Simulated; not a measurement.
Two structures of C4H9AlCl2O, singlet, reached by relaxing down either side of one saddle point (PBE0-D4/def2-TZVP). Energies are electronic, without zero-point energy. Computed with an electronic-structure code (basis: def2-TZVPP and def2-QZVPP); correlated methods freeze the cores. Extrapolation: Hartree–Fock as exp(−7.88 √X), correlation as X^−2.97. First:

```
atom    x (Å)    y (Å)    z (Å)
 Al1  -1.8775   0.0784  -0.5281
  C2  -1.5799  -1.7670  -1.0777
 Cl3  -1.4733   1.5868  -2.0029
 Cl4  -3.6067   0.4837   0.6310
  O5  -0.4926   0.4701   0.7433
  C6   0.7331   0.5598   0.6815
  C7   1.4692   0.2933  -0.5789
  C8   1.4861   0.9496   1.8976
  H9  -1.4345  -2.4310  -0.2198
 H10  -0.7261  -1.8866  -1.7513
 H11  -2.4586  -2.1351  -1.6161
 H12   1.2617  -0.7327  -0.8963
 H13   1.0612   0.9416  -1.3616
 H14   2.5419   0.4402  -0.4735
 H15   2.2366   0.1851   2.1203
 H16   0.8200   1.0933   2.7448
 H17   2.0396   1.8706   1.6878
```

Second:

```xyz
17
angstrom
Al -2.2485 1.0830 -0.6086
C -0.0332 -1.5220 -0.1645
Cl -2.4256 0.5698 -2.6205
Cl -3.7613 2.1998 0.2661
O -0.9498 0.6376 0.3264
C 0.2707 -0.0830 0.2262
C 1.1556 0.5816 -0.8182
C 0.9249 -0.0269 1.5972
H -0.7007 -1.9794 0.5694
H 0.8829 -2.1151 -0.2099
H -0.5113 -1.5621 -1.1468
H 0.6812 0.5491 -1.8025
H 1.3370 1.6250 -0.5504
H 2.1204 0.0746 -0.8907
H 1.8756 -0.5647 1.5965
H 0.2707 -0.4772 2.3463
H 1.1115 1.0098 1.8842
```

Question: Which bonds change from the first to the second?

Answer: CH₃AlCl₂ ([CH3][Al]([Cl])[Cl]) + C₃H₆O (CC(C)=O) → C₄H₉AlCl₂O ([CH3][C]([CH3])([CH3])[O][Al]([Cl])[Cl]); bonds formed: C2–C6; dative contacts that become bonds: Al1–O5; bonds broken: Al1–C2.

Question: Give the saddle point's structure and its height above each. (To be estimated.)

Answer: The calculation gives: 1.013 eV above the first and 1.534 eV above the second (CCSD(T) at an estimated basis limit (MP2 extrapolated from triple and quadruple zeta, plus CCSD(T) − MP2 in triple zeta)).
```xyz
17
angstrom
Al -1.7600 0.4629 -0.5208
C -0.7034 -1.2874 -0.2364
Cl -2.0603 0.7817 -2.5848
Cl -3.4606 0.3506 0.7089
O -0.4882 1.5263 0.1388
C 0.4033 0.5761 0.2139
C 1.4319 0.5436 -0.8734
C 0.8265 0.1502 1.5807
H -0.9505 -1.6959 0.7436
H 0.2531 -1.6760 -0.5738
H -1.4275 -1.6954 -0.9671
H 0.9662 0.6203 -1.8558
H 2.0491 1.4381 -0.7285
H 2.0735 -0.3345 -0.8199
H 1.3609 -0.7983 1.5754
H -0.0247 0.1103 2.2581
H 1.5108 0.9275 1.9411
```

The T1 diagnostic stays at or below 0.013.

Labels in which every atom is bracketed show which atoms are joined, not bond orders.

For scale, one of the runs: CCSD(T)/def2-TZVPP, 407 basis functions, launched by `dft run in.yaml --threads 4 --pin off --events-out ev --progress --plain --max-ram 63488MiB --backend cuda --devices 0, --max-vram 37GiB`. The run took 33 s on 4 CPU threads of an AMD EPYC 7R13 and a share of one NVIDIA H100 (shared host), with 0.96 GiB of host memory at its peak.
